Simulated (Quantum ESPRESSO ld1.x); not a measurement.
Pa+, configuration [Rn] 5f2 6f2 (not the ground configuration). Method: Dirac Kohn-Sham, LDA (Slater exchange, Perdew-Wang correlation), spin-unpolarised, spherical densities, point nucleus; open shells fill j = l - 1/2 first; computed with ld1.x of Quantum ESPRESSO 7.5.

Normalised radial functions P(r) = r R(r) (large component), r in bohr:

r,6d3/2,7s1/2,6d5/2
0.00108,0.0000,0.0280,0.0000
0.001511,0.0001,0.0342,0.0000
0.002115,0.0001,0.0409,0.0000
0.002959,0.0002,0.0474,0.0001
0.004174,0.0005,0.0523,0.0002
0.005841,0.0011,0.0530,0.0006
0.008173,0.0025,0.0464,0.0016
0.01144,0.0055,0.0287,0.0038
0.016,0.0118,-0.0021,0.0090
0.0224,0.0246,-0.0420,0.0199
0.03134,0.0479,-0.0750,0.0409
0.04386,0.0847,-0.0729,0.0754
0.06137,0.1280,-0.0129,0.1189
0.08588,0.1497,0.0796,0.1460
0.1211,0.0980,0.1063,0.1058
0.1695,-0.0471,-0.0123,-0.0291
0.2372,-0.1940,-0.1509,-0.1808
0.3319,-0.1593,-0.0647,-0.1690
0.4645,0.1003,0.1789,0.0715
0.65,0.3240,0.1639,0.3083
0.9095,0.1999,-0.1816,0.2236
1.273,-0.2289,-0.3393,-0.1788
1.781,-0.6136,0.0115,-0.5750
2.492,-0.6832,0.5075,-0.6799
3.487,-0.4621,0.6243,-0.4837
4.919,-0.1894,0.3636,-0.2101
6.884,-0.0437,0.1061,-0.0520
9.632,-0.0044,0.0127,-0.0057
13.48,-0.0001,0.0005,-0.0002
18.86,0.0000,0.0000,0.0000

6d3/2 (empty): eigenvalue -13.946 eV, 3 radial nodes at r = 0.154, 0.416, 1.08 bohr, <r> = 2.64 bohr, 90 % of the charge inside 3.91 bohr. 7s1/2 (empty): eigenvalue -13.588 eV, 6 radial nodes at r = 0.0157, 0.0644, 0.165, 0.363, 0.774, 1.77 bohr, <r> = 3.51 bohr, 90 % of the charge inside 5.00 bohr. 6d5/2 (empty): eigenvalue -13.219 eV, 3 radial nodes at r = 0.160, 0.428, 1.12 bohr, <r> = 2.74 bohr, 90 % of the charge inside 4.06 bohr.

Time and hardware: the run behind this took 2.2 s of wall time on one thread (processor not recorded).
